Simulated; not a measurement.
B(H)(F)2(HOMe) (CH5BF2O), SMILES CO.FBF (of its parts, which are bonded in the computed structure), neutral, multiplicity 1.

The structure is a stationary point at B3LYP-D3(BJ)/def2-SVP.

Two levels are set side by side: PBE/def2-SVPD and PBE0/def2-SVPD. Energy differences of separate SCF runs at the same geometry; the states with an electron removed or added have multiplicity 2 and 2. Differences are taken from unrounded values.

| quantity | PBE0 |
|---|---|
| vertical ionisation energy (eV) | 11.66 |
| vertical singlet–triplet gap (eV) | 7.74 |

Question: What does PBE give, and how far is it from PBE0? (An estimate is asked for; the answer gives what the named calculation found.)

Answer: 
```tsv
quantity	PBE	PBE minus PBE0
vertical ionisation energy (eV)	11.06	-0.61
vertical singlet–triplet gap (eV)	7.06	-0.69
```
